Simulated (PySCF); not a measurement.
CH3BO, charge +1, multiplicity 2. Atoms are numbered in the order given.

```xyz
6

B     -1.3267    -0.1102     0.0000
H     -1.7669    -0.2613    -1.1194
H     -2.1071     0.9001     0.0000
H     -1.7669    -0.2613     1.1194
O      1.3526     0.0225     0.0000
C      0.2423    -0.0011     0.0000
```
Charge +1, spin multiplicity 2.

The structure is a stationary point at ωB97X-D3(BJ)/def2-TZVP. The geometry has at least one imaginary mode, so it is a saddle point at that level. The multiplicity is an assumed one; other spin states were not compared. The isomer is the one that the SMILES or the coordinates give; other isomers of the formula were not compared.

All values below come from CAM-B3LYP/def2-TZVPD run with PySCF.

Isolated molecule, no solvent.

```
Property                                                           Result
------------------------------------------------  -----------------------
total energy                                           -139.54966 hartree
point group                                                            Cs
α spin, highest occupied and lowest empty level       -17.32 and -7.53 eV
β spin, highest occupied and lowest empty level      -18.96 and -10.90 eV
dipole moment about the centre of nuclear charge                   3.56 D
mean static polarisability                           27.8 bohr³ (4.13 Å³)
polarisability, principal values                   21.3, 24.8, 37.4 bohr³
⟨S²⟩                                              0.757 (pure state 0.75)
```
